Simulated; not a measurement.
Stepwise reaction of `C=C[Si](O)(O)O` with hydrogen, as a gas-phase model of exchange steps in deposition or etching. ΔE in kJ/mol; ΔG adds harmonic PBE0-D4 terms to CCSD(T)/CBS, at 1 bar.

Calculated with an electronic-structure code (gas phase, PBE0-D4/def2-TZVP geometries, no zero-point term in ΔE). CBS: MP2 limit from def2 TZ/QZ plus the TZ coupled-cluster correction, frozen cores. This one scheme is used for every species. Functionals use def2-TZVPP. B3LYP here is the variant with VWN-RPA as its local correlation; programs differ in this. Each species was taken in one conformer, which may not be the lowest.

| step | reaction | PBE-D4 | B3LYP-D4 | ωB97M-V | CCSD(T)/CBS | ΔG(500 K) |
| --- | --- | --- | --- | --- | --- | --- |
| 1 | `C=C[Si](O)(O)O` + H₂ → `C=C[SiH](O)O` + H₂O | 93.0 | 100.0 | 100.8 | 97.1 | 94.9 |
| 3 | `C=C[SiH2]O` + H₂ → `C=C[SiH3]` + H₂O | 65.0 | 71.8 | 72.1 | 69.2 | 66.4 |

Task: Give the row of step 2, `C=C[SiH](O)O` + H₂ → `C=C[SiH2]O` + H₂O. (An estimate is asked.)

Result: the program gave:
```json
{"step": "2", "reaction": "`C=C[SiH](O)O` + H₂ → `C=C[SiH2]O` + H₂O", "PBE-D4": "92.5", "B3LYP-D4": "98.7", "ωB97M-V": "100.0", "CCSD(T)/CBS": "96.7", "ΔG(500 K)": "91.2"}
```

Task: By hand: ΔE of the 3 steps together at CCSD(T)/CBS.

Result: (97.1) + (96.7) + (69.2) = 263.0 kJ/mol, or 87.7 kJ/mol a step.

In ΔE step 3 is the lowest and step 1 the highest. All are uphill at CCSD(T)/CBS. ΔG lies between 66.4 and 94.9 kJ/mol a step. PBE-D4 differs from CCSD(T)/CBS by -4.2 to -4.1 kJ/mol a step. Isolated molecules leave out the surface, adducts and barriers. Largest T1 diagnostic: 0.012.

Wall-clock times of runs on species here (2 to 12 atoms): PBE-D4/def2-TZVPP single point (6 runs), 0.1 to 5.5 s each; B3LYP-D4/def2-TZVPP single point (6 runs), 0.1 to 8.5 s each; PBE0-D4/def2-TZVP relaxation (6 runs), 0.15 to 64 s each; PBE0-D4/def2-TZVP vibrational analysis (6 runs), 0.15 s to 4 min each. They ran on 2 to 4 threads of Arm Neoverse V1 or Arm Neoverse V2 (where recorded). Some hosts were shared with other jobs. The program was a development build.
